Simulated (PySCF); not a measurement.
# At²⁺: excitation energy

At²⁺ [Xe] 4f14 5d10 6s2 6p3 (4S) → At²⁺ [Xe] 4f14 5d10 6s1 6p3 6d1 (6D), as a difference of total energies. All numbers are calculated (PySCF 2.14, scalar relativity by spin-free X2C-1e, in aug-cc-pVQZ-DK3). The calculations carry no spin-orbit coupling.

```json
{"method": "UHF", "excitation energy (eV)": "22.893"}
{"method": "B3LYP", "excitation energy (eV)": "25.517"}
{"method": "TPSSh", "excitation energy (eV)": "25.031"}
```

Spin-orbit coupling is strong in these open shells (close to jj coupling). The scalar numbers leave it out and a first-order estimate fails, so it can dominate the gap to the real levels.

The promoted electron is Rydberg-like, and one or two diffuse shells describe it only roughly, which tends to raise the upper state.
